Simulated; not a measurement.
Ideal-gas functions of BrH₂InOS (`[OH][In]([SH])[Br]`) at 800 K and 1 bar, from a frequency run at PBE0-D4/def2-TZVP.

Molar mass 244.8 g/mol, point group Cs (symmetry number 1), electronic degeneracy 1, moments of inertia 164.782, 483.48, 648.262 u Å². Harmonic wavenumbers (cm⁻¹, unscaled): 71, 109, 115, 195, 257, 268, 361, 611, 682, 820, 2707, 3885.

Use S(trans) = R[1.5 ln M + 2.5 ln T − 1.1517]; rotational temperatures θ = 24.2544 K / I; S(rot) = R[ln(√π/σ · √(T³/θAθBθC)) + 1.5]; for each mode x = 1.438777 ν̃/T, S = R[x/(eˣ − 1) − ln(1 − e⁻ˣ)] and H = RT x/(eˣ − 1); 1 cm⁻¹ = 0.0119627 kJ/mol; R = 8.31446 J/(mol·K).

Problem. By hand: the entropy, in J/(mol·K).

Solution. Translation 198.0. Rotation: θ = 0.1472, 0.0502, 0.0374 K, giving 134.7. Vibration, mode by mode: 25.43, 21.88, 21.43, 17.07, 14.80, 14.46, 12.05, 7.94, 7.12, 5.80, 0.38, 0.06, in all 148.4. Electronic 0.0. Sum 481.1 J/(mol·K).

Problem. By hand: H − E and G − E in kJ/mol, counted from the electronic energy.

Solution. Zero-point energy ½ × 10081 × 0.0119627 = 60.3; thermal vibration 49.2; translation, rotation and pV give 4 RT = 26.6. H − E = 136.1 kJ/mol, and G − E = 136.1 − 800 × 481.1/1000 = -248.8 kJ/mol.

Vibration gives 31 % of the entropy, 68.7 J/(mol·K) of it from the modes under 150 cm⁻¹: soft modes count most, and the harmonic formula is weakest for them. The sum counts one conformer and one mirror image; others add a mixing term.

Wall-clock times of runs on this molecule (6 atoms): PBE0-D4/def2-TZVP relaxation, 15 s; PBE0-D4/def2-TZVP vibrational analysis, 50 s. They ran on 4 threads of Intel Xeon 6975P-C. The hosts were shared, and the program was a development build.
